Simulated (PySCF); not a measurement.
Deuteron quadrupole couplings in `O=C(CC[SiH3])C[SiH2]S`

C4H12OSSi2.
Cartesian coordinates in Å at the GFN2-xTB level; atoms count from 1:
```xyz
20
C4H12OSSi2 angstrom
O      0.1488    0.7065   -0.8277
C      0.3222   -0.4253   -0.4216
C     -0.8232   -1.2709    0.0413
C     -2.1416   -0.7654   -0.5264
Si    -2.3371    1.1338   -0.3837
C      1.7083   -0.9665   -0.3222
Si     2.8950    0.5332   -0.2050
S      2.3294    1.7985    1.4299
H     -0.8346   -1.1878    1.1341
H     -0.6357   -2.3209   -0.2005
H     -2.9608   -1.2678   -0.0138
H     -2.2061   -1.0541   -1.5763
H     -1.6506    1.6372    0.8077
H     -3.7784    1.3341   -0.1398
H     -2.0167    1.8411   -1.6161
H      1.9229   -1.5151   -1.2399
H      1.7942   -1.6775    0.4991
H      4.2144    0.0480    0.1759
H      2.8984    1.2941   -1.4442
H      1.1462    2.1354    0.9420
```

Level: PBE0/pcSseg-1 (PySCF, non-relativistic); Q(2H) = 0.00286 b; rigid geometry, the same for H and D, with no vibrational averaging.

Question: Rank these positions by the coupling χzz of a deuteron there, largest first.
A. H14 (Si–H hydrogen)
B. H10 (methylene hydrogen)
C. H15 (Si–H hydrogen)
D. H16 (methylene hydrogen)
E. H20 (S–H hydrogen)

Answer: D (211 kHz), B (202 kHz), E (172 kHz), C (114 kHz), A (104 kHz).

Q: What are Vzz, η and χzz (234.96 MHz × Q × Vzz) at all hydrogens?

A: 
| atom | bonded to | bond length (Å) | Vzz (au) | η | χzz (kHz) |
| --- | --- | --- | --- | --- | --- |
| H9 | C3 | 1.096 | 0.2961 | 0.03 | 199 |
| H10 | C3 | 1.094 | 0.3000 | 0.03 | 202 |
| H11 | C4 | 1.089 | 0.3149 | 0.04 | 212 |
| H12 | C4 | 1.091 | 0.3122 | 0.05 | 210 |
| H13 | Si5 | 1.464 | 0.1645 | 0.03 | 111 |
| H14 | Si5 | 1.475 | 0.1546 | 0.01 | 104 |
| H15 | Si5 | 1.457 | 0.1696 | 0.05 | 114 |
| H16 | C6 | 1.090 | 0.3145 | 0.03 | 211 |
| H17 | C6 | 1.090 | 0.3118 | 0.04 | 210 |
| H18 | Si7 | 1.456 | 0.1663 | 0.02 | 112 |
| H19 | Si7 | 1.454 | 0.1685 | 0.03 | 113 |
| H20 | S8 | 1.323 | 0.2556 | 0.11 | 172 |

Q: Average by the element that carries the hydrogen.

A: on C: 207 kHz over 6 positions, mean bond length 1.092 Å; on Si: 111 kHz over 5 positions, mean bond length 1.461 Å; on S: 172 kHz over 1 position, mean bond length 1.323 Å.

Q: A static deuteron (I = 1) shows a doublet split by (3/2)χ, (3/4)χ(1 + η) and (3/4)χ(1 − η) with the field along z, y and x of the gradient. What are these for H15?

A: With |χ| = 113.9 kHz and η = 0.045: 171, 89 and 82 kHz, to first order and without motion.

One conformer (not necessarily the lowest) at the GFN2-xTB geometry, without solvent, vibrations or thermal averaging. GFN2-xTB bond lengths can be off by several hundredths of an ångström, more for odd bonds, and the gradients follow them. The basis is small and wasn't made for field gradients, so the couplings can be 20 % off.

These values come from a run that also computed NMR shieldings. Hardware: Intel Xeon 6975P-C, one thread, no GPU, shared host with 128 logical CPUs at a one-minute load of 71. Cost: 36 s of wall time, 1.1 GiB resident at most.
